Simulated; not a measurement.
The numbers below are computed, except where a source is named.
Lr, 103 electrons, occupied as [Rn] 5f14 6d0.5 7s1.5 7p1 (fractional occupations, a model configuration). Level of theory: scalar-relativistic Kohn-Sham, SCAN, spin-unpolarised, spherical densities, finite nucleus; meta-GGA in the generalised Kohn-Sham scheme; Fermi nuclear charge, rms radius 5.95 fm (estimated from 0.836 A^(1/3) + 0.57 fm) (a radial shooting solver on a logarithmic mesh with Libxc functionals).

Normalised radial functions P(r) = r R(r), r in bohr:

```
   r/bohr * 5d (the largest magnitude, 1.34, reaches the edge; | marks zero)
0.0004885                             *
0.0006835                             *
0.0009489                             *
 0.001328                             *
 0.001843                             *
 0.002579                             *
 0.003581                             *
 0.005011                             *
 0.006956                             *
 0.009733                             *
  0.01362                             |*
  0.01891                             | *
  0.02646                             |  *
  0.03673                             |     *
  0.05139                             |         *
  0.07135                             |           *
  0.09984                             |        *
   0.1386                            *|
   0.1939               *             |
   0.2714               *             |
   0.3767                             |   *
   0.5272                             |                        *
   0.7318                             |                          *
    1.024                             |              *
    1.422                             |    *
    1.989                             |*
    2.762                             *
    3.864                             *
    5.407                             *
    7.507                             *
     10.5                             *
    14.58                             *
```

5d: eigenvalue -162.61 eV, 2 radial nodes at r = 0.134, 0.356 bohr, <r> = 0.700 bohr, 90 % of the charge inside 1.01 bohr.

The run behind this took 0.14 s (wall time) on one thread (processor not recorded).
